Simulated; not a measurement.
Computed with an electronic-structure code on PBE0-D4/def2-TZVP structures; ΔE is electronic, products minus reactants. CCSD(T)/CBS is the MP2 limit (def2-TZVPP, def2-QZVPP) plus CCSD(T) − MP2 in def2-TZVPP, frozen cores. DFT in def2-TZVPP. B3LYP here is the variant with VWN-RPA as its local correlation; programs differ in this. HSE06 is defined as in plane-wave codes. Scalar relativity is left out up to krypton. Each species was taken in one conformer, which may not be the lowest.

Reaction (redistribution): `OC[SiH2]F` + `P[NH][ZnH]` → `F[SiH2]NP` + `O[CH2][ZnH]`

`OC[SiH2]F`:

Z-matrix (Å, degrees):
```
C
Si 1 1.876
O 1 1.422 2 111.4
H 1 1.095 2 109.6 3 -117.9
H 1 1.100 2 111.0 3 125.2
F 2 1.608 1 106.2 3 -54.9
H 2 1.486 1 112.2 3 -172.8
H 2 1.482 1 111.8 3 61.8
H 3 0.961 1 108.4 2 58.0
```

`P[NH][ZnH]`:

Cartesian coordinates in Å:
```
P -1.062 0.825 -0.797
N 0.535 0.434 -0.377
Zn 1.113 -0.831 0.808
H -1.696 0.915 0.479
H -1.635 -0.461 -1.037
H 1.191 1.011 -0.878
H 1.555 -1.893 1.802
```

`F[SiH2]NP`:

Cartesian coordinates in Å:
```
F 2.129 -0.398 0.149
Si 0.641 -0.983 0.087
N -0.433 0.065 -0.728
P -1.102 1.539 -0.158
H 0.707 -2.261 -0.658
H 0.201 -1.125 1.491
H -0.617 -0.095 -1.706
H -1.575 1.103 1.111
H 0.049 2.154 0.411
```

`O[CH2][ZnH]`:

Cartesian coordinates in Å:
```
O -0.825 0.861 0.922
C -0.102 -0.313 0.528
Zn 0.918 -0.058 -1.144
H -1.542 0.996 0.301
H -0.762 -1.190 0.505
H 0.609 -0.502 1.338
H 1.705 0.206 -2.450
```

(1) Is it downhill or uphill in electronic energy at CCSD(T)/CBS, and by how much? (Best estimate.)

(2) What do these levels give: PBE-D4, BLYP-D4, r2SCAN-D4, HSE06-D4, ωB97X-V, B3LYP, r2SCAN0, MP2/def2-SVP, CCSD(T)/def2-SVP, MP2/def2-TZVPP, CCSD/def2-TZVPP, SCS-MP2/def2-QZVPP? (Estimate.)

Largest T1 diagnostic among the species: 0.016.

Answers

(1) The calculation gave: Downhill: ΔE = -0.14 eV.

(2) The calculation gave: PBE-D4 -0.15, BLYP-D4 -0.18, r2SCAN-D4 -0.13, HSE06-D4 -0.14, ωB97X-V -0.13, B3LYP -0.16, r2SCAN0 -0.13, MP2/def2-SVP -0.11, CCSD(T)/def2-SVP -0.11, MP2/def2-TZVPP -0.14, CCSD/def2-TZVPP -0.13, SCS-MP2/def2-QZVPP -0.13 eV.

Leaving LDA and LC-ωPBE aside and taking each functional with its dispersion term where it has one, the values, not all of them listed here, spread over 0.05 eV, from BLYP-D4 to PBE-QIDH.

Wall-clock times of runs on species here (7 to 9 atoms): BLYP-D4/def2-TZVPP single point (4 runs), 2.1 to 2.8 s each; LC-wPBE/def2-TZVPP single point (4 runs), 2.6 to 3.3 s each; CCSD(T)/def2-SVP single point (2 runs), 3.4 to 3.5 s each; wB97X-V/def2-TZVPP single point (4 runs), 8.5 to 10 s each; PBE0-D4/def2-TZVP relaxation (4 runs), 22 to 35 s each; PBE0-D4/def2-TZVP vibrational analysis (4 runs), 85 s to 2.3 min each. They ran on 2 threads of Arm Neoverse V1. The hosts were shared, so the times are rough. The program was a development build.
